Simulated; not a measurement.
Values are calculated unless marked as measured or tabulated.
All-electron atom: Sr I in [Ar] 3d10 4s1 4p6 5s2 6s1 (not the ground configuration).

Level of theory: scalar-relativistic Kohn-Sham, PBE, spin-polarised, spherical densities, finite nucleus; open shells are filled with parallel spins first (spin-orbit coupling, left out, can overturn this in heavy ions); Fermi nuclear charge, rms radius 4.224 fm (a radial shooting solver on a logarithmic mesh with Libxc functionals).

Energy parts (hartree):
total: -3177.83197
kinetic: 3258.75879
electron-nucleus: -7639.30190
Hartree: 1307.19579
exchange-correlation: -104.48465

Orbitals (lengths in bohr, moments of r in powers of bohr; r(max) is where P^2 peaks):
| orbital | occ. | eigenvalue (hartree) | r(max) |
|---|---|---|---|
| 1s up | 1 | -586.1227 | 0.02553 |
| 1s down | 1 | -586.1167 | 0.02553 |
| 2s up | 1 | -79.74210 | 0.1451 |
| 2s down | 1 | -79.73786 | 0.1451 |
| 2p up | 3 | -70.90469 | 0.1160 |
| 2p down | 3 | -70.90020 | 0.1160 |
| 3s up | 1 | -12.69727 | 0.4358 |
| 3s down | 1 | -12.68964 | 0.4358 |
| 3p up | 3 | -9.84461 | 0.4307 |
| 3p down | 3 | -9.83640 | 0.4307 |
| 3d up | 5 | -5.13507 | 0.3765 |
| 3d down | 5 | -5.12565 | 0.3765 |
| 4s up | 1 | -1.86619 | 1.179 |
| 4s down | 0 | -1.82078 | 1.180 |
| 4p up | 3 | -1.17436 | 1.299 |
| 4p down | 3 | -1.13406 | 1.305 |
| 5s up | 1 | -0.25775 | 3.198 |
| 5s down | 1 | -0.25261 | 3.229 |
| 6s up | 1 | -0.05483 | 8.747 |

The highest occupied level is 6s up at -1.492 eV. The configuration is held as typed, so some empty levels lie below it. The electron density at the nucleus is 6.193e+04 e/bohr^3 (large components only). The density falls to 0.001 e/bohr^3 at r = 4.90 bohr.

The calculation behind this took 0.29 s of wall time on one thread (processor not recorded).
